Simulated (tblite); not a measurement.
A geometry optimisation, step by step.

C4H3BrS.
Bonds: Br1–C2, C2–C3 (aromatic), C3–C4 (aromatic), C4–S5 (aromatic), S5–C6 (aromatic), C2–C6 (aromatic). Hydrogens: H7 on C3; H8 on C4; H9 on C6.

Computed with GFN2-xTB (tblite), gas phase: L-BFGS steps from a force-field or distance-geometry start until the largest atomic force falls under 0.01 eV/Å. 9 of its 13 geometries are shown.

Step 0: E = -473.3552 eV, largest atomic force 1.665 eV/Å
```
atom  x, y, z in Å  |  force x, y, z in eV/Å
Br1     2.402   -1.346   -0.397   -0.061   0.164   0.016
C2      0.842   -0.299   -0.121    0.044   0.159   0.124
C3     -0.442   -0.876   -0.117   -1.355   0.963   0.102
C4     -1.420    0.090    0.101    0.860  -1.161  -0.128
S5     -0.748    1.642    0.339    0.029   0.104  -0.032
C6      0.842    1.048    0.118    0.543  -0.085  -0.045
H7     -0.675   -1.916   -0.289    0.182   0.185   0.035
H8     -2.484   -0.053    0.163    0.179   0.011  -0.029
H9      1.697    1.717    0.179   -0.420  -0.340  -0.044
```

Step 2: E = -473.3958 eV, largest atomic force 0.193 eV/Å
```
atom  x, y, z in Å  |  force x, y, z in eV/Å
Br1     2.400   -1.342   -0.396   -0.080   0.117   0.013
C2      0.841   -0.295   -0.118   -0.129  -0.135   0.048
C3     -0.461   -0.866   -0.118    0.020   0.113  -0.068
C4     -1.413    0.074    0.101    0.040   0.033   0.083
S5     -0.746    1.644    0.338    0.069  -0.062  -0.053
C6      0.851    1.044    0.117   -0.041  -0.057   0.004
H7     -0.671   -1.909   -0.287    0.108   0.089   0.014
H8     -2.477   -0.053    0.162    0.044  -0.024  -0.021
H9      1.689    1.711    0.178   -0.029  -0.073  -0.020
```

Step 3: E = -473.3977 eV, largest atomic force 0.121 eV/Å
```
atom  x, y, z in Å  |  force x, y, z in eV/Å
Br1     2.399   -1.340   -0.396   -0.058   0.091   0.009
C2      0.839   -0.297   -0.117   -0.033  -0.080   0.032
C3     -0.461   -0.865   -0.120   -0.044   0.086  -0.038
C4     -1.414    0.074    0.102    0.099   0.037   0.058
S5     -0.745    1.643    0.337    0.039  -0.025  -0.037
C6      0.851    1.042    0.117   -0.049  -0.046   0.007
H7     -0.668   -1.907   -0.287    0.082   0.030   0.001
H8     -2.475   -0.053    0.161   -0.027  -0.027  -0.014
H9      1.688    1.709    0.178   -0.009  -0.066  -0.018
```

Step 4: E = -473.3992 eV, largest atomic force 0.071 eV/Å
```
atom  x, y, z in Å  |  force x, y, z in eV/Å
Br1     2.396   -1.335   -0.395   -0.003   0.036   0.000
C2      0.836   -0.300   -0.115    0.030  -0.024   0.004
C3     -0.462   -0.863   -0.122   -0.025   0.030   0.006
C4     -1.413    0.075    0.106    0.016   0.023   0.021
S5     -0.743    1.641    0.335   -0.007   0.057  -0.005
C6      0.850    1.039    0.117   -0.006   0.016   0.014
H7     -0.664   -1.903   -0.286    0.029  -0.062  -0.019
H8     -2.473   -0.054    0.160   -0.042  -0.013  -0.005
H9      1.687    1.706    0.177    0.007  -0.063  -0.015
```

Step 6: E = -473.3998 eV, largest atomic force 0.044 eV/Å
```
atom  x, y, z in Å  |  force x, y, z in eV/Å
Br1     2.395   -1.332   -0.395    0.030   0.004  -0.006
C2      0.836   -0.301   -0.114   -0.023   0.022   0.001
C3     -0.464   -0.862   -0.123   -0.006  -0.036   0.016
C4     -1.413    0.077    0.108   -0.030  -0.003  -0.004
S5     -0.742    1.644    0.334   -0.011   0.021   0.001
C6      0.849    1.038    0.117   -0.002   0.016   0.009
H7     -0.661   -1.905   -0.287    0.010  -0.002  -0.009
H8     -2.474   -0.055    0.160   -0.002   0.006  -0.001
H9      1.688    1.701    0.176    0.032  -0.029  -0.008
```

Step 8: E = -473.4001 eV, largest atomic force 0.034 eV/Å
```
atom  x, y, z in Å  |  force x, y, z in eV/Å
Br1     2.396   -1.329   -0.396    0.009   0.013  -0.001
C2      0.835   -0.300   -0.113   -0.020   0.005   0.001
C3     -0.465   -0.862   -0.122    0.000  -0.006   0.015
C4     -1.413    0.078    0.109   -0.008  -0.012  -0.012
S5     -0.743    1.646    0.333   -0.011  -0.032  -0.002
C6      0.848    1.038    0.118    0.001   0.007   0.001
H7     -0.659   -1.906   -0.288   -0.003   0.020   0.000
H8     -2.476   -0.055    0.159    0.005   0.013   0.001
H9      1.690    1.697    0.174    0.026  -0.008  -0.003
```

Step 9: E = -473.4002 eV, largest atomic force 0.033 eV/Å
```
atom  x, y, z in Å  |  force x, y, z in eV/Å
Br1     2.397   -1.329   -0.396   -0.004   0.019   0.001
C2      0.834   -0.300   -0.113   -0.002  -0.002   0.002
C3     -0.465   -0.862   -0.121    0.004   0.009   0.009
C4     -1.414    0.078    0.109    0.002  -0.010  -0.010
S5     -0.743    1.646    0.333   -0.008  -0.032  -0.002
C6      0.848    1.038    0.118    0.002  -0.002  -0.003
H7     -0.658   -1.906   -0.289   -0.008   0.012   0.002
H8     -2.476   -0.055    0.159   -0.002   0.011   0.002
H9      1.691    1.696    0.174    0.015  -0.005  -0.002
```

Step 10: E = -473.4002 eV, largest atomic force 0.021 eV/Å
```
atom  x, y, z in Å  |  force x, y, z in eV/Å
Br1     2.397   -1.327   -0.396   -0.009   0.019   0.001
C2      0.833   -0.300   -0.113    0.012  -0.008   0.002
C3     -0.465   -0.863   -0.121    0.006   0.008   0.002
C4     -1.414    0.077    0.108    0.004  -0.006  -0.006
S5     -0.744    1.646    0.333   -0.002  -0.017   0.000
C6      0.848    1.039    0.118    0.005  -0.001  -0.004
H7     -0.658   -1.906   -0.289   -0.010   0.003   0.003
H8     -2.476   -0.054    0.159   -0.008   0.008   0.001
H9      1.693    1.695    0.174    0.002  -0.005  -0.001
```

Step 12: E = -473.4003 eV, largest atomic force 0.010 eV/Å
```
atom  x, y, z in Å  |  force x, y, z in eV/Å
Br1     2.397   -1.326   -0.396    0.002   0.008  -0.001
C2      0.834   -0.300   -0.113    0.006  -0.003   0.003
C3     -0.465   -0.863   -0.120    0.002  -0.003  -0.004
C4     -1.415    0.077    0.108    0.001  -0.001  -0.001
S5     -0.744    1.645    0.333    0.005   0.005   0.002
C6      0.848    1.039    0.118    0.001  -0.002  -0.002
H7     -0.658   -1.906   -0.289   -0.008  -0.005   0.003
H8     -2.477   -0.054    0.159   -0.004   0.002  -0.001
H9      1.694    1.694    0.173   -0.005  -0.001   0.000
```

Question: Summarise the path.

Answer: The energy falls by 0.0451 eV from step 0 to step 12; nine tenths of that is first reached at step 2. It falls at every step. The largest force goes from 1.665 to 0.010 eV/Å. Among the bonds C3–C4 changes most, from 1.392 to 1.355 Å; the atoms move by 0.018 Å rms after alignment.

What follows is the cost of the whole relaxation. On one thread of an Arm Neoverse V1 (shared host), this took under 0.1 s wall.
